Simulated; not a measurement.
Kinetic energies: the exact non-interacting value of the Kohn-Sham orbitals and orbital-free approximations, as 100 (|E| - |E exact|)/|E exact|, negative where the magnitude is too small. Species: Pd42+ [He] 2s2; Ce4+ [Xe]; Zn2+ [Ar] 3d10. Method: non-relativistic Kohn-Sham, exchange-only PBE, spin-polarised, spherical densities, point nucleus; computed with a radial shooting solver on a logarithmic mesh with Libxc functionals. Every spin shell is full or empty, so the densities are truly spherical. Functionals are evaluated on that one density, not self-consistently.

functional         Pd42+     Ce4+     Zn2+
exact (hartree)  2573.21  8563.34  1776.80
Thomas-Fermi      -11.27    -5.12    -6.36
von Weizsacker    -13.68   -60.37   -50.62
TF + vW           +75.05   +34.50   +43.02
TF + vW/9          -1.68    -0.72    -0.87
TF + vW/5          +6.00    +2.80    +3.52
LC94               -1.61    +0.01    -0.11
APBEK              -1.58    +0.06    -0.03
revAPBEK           -0.84    +0.22    +0.22
Perdew 92          -1.66    -0.71    -0.86
LKT               +47.74   +18.10   +23.37
Ernzerhof          +0.23    -0.47    -0.48

Time and hardware: 3 timed runs behind this took 0.06 to 0.19 s of wall time each, on one thread (processor not recorded).
